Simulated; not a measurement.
`[SeH][SiH2][TeH]` + `N=[CH][AlH][NH2]` → `[NH2][AlH][SiH2][TeH]` + `N=C[SeH]`  (redistribution)

Calculated with an electronic-structure code (gas phase, PBE0-D4/def2-TZVP geometries, no zero-point term in ΔE). CCSD(T)/CBS is the MP2 limit (def2-TZVPP, def2-QZVPP) plus CCSD(T) − MP2 in def2-TZVPP, frozen cores. Functionals use def2-TZVPP. B3LYP here is the variant with VWN-RPA as its local correlation; programs differ in this. def2 core potentials past Kr. For Se, Te outer-core shells are correlated without core-valence functions, which leaves a few kJ/mol of doubt a bond. Scalar relativity is left out up to krypton. Each species was taken in one conformer, which may not be the lowest.

```csv
level,ΔE (kcal/mol)
r2SCAN-D4,11.6
B3LYP-D4,13.3
ωB97X-V,14.2
PBE,9.4
HF/def2-TZVPP,18.0
CCSD/def2-TZVPP,14.7
MP2/def2-QZVPP,16.2
MP2/CBS(def2),16.7
```

What does CCSD(T)/CBS give? (Estimate.)

The program gave: +15.4 kcal/mol. The listed levels differ from it by -3.8, -2.1, -1.2, -6.0, 2.6, -0.7, 0.8, 1.3 kcal/mol.

Largest T1 diagnostic among the species: 0.012.

From PBE to PBE0 (25 % exact exchange), in def2-TZVPP and without D4, ΔE moves by +2.1 kcal/mol. In def2-TZVPP, CCSD(T) changes the Hartree–Fock value by −4.1 kcal/mol (the triples alone add −0.8 kcal/mol) and MP2 changes it by −2.7 kcal/mol.

CCSD(T)/CBS has its own doubt, a few kJ/mol and more with outer-core shells, so smaller differences from it don't rank the levels.

Wall times of runs on species here (6 to 10 atoms): PBE0-D4/def2-TZVPP single point (4 runs), 1.3 to 2.1 s each; r2SCAN-D4/def2-TZVPP single point (4 runs), 1.7 to 4.4 s each; PBE0-D4/def2-TZVP relaxation (4 runs), 13 to 20 s each; PBE0-D4/def2-TZVP vibrational analysis (3 runs), 45 to 90 s each. They ran on 2 to 4 threads of Arm Neoverse V2 or Intel Xeon 6975P-C. The hosts were shared, and the program was a development build.
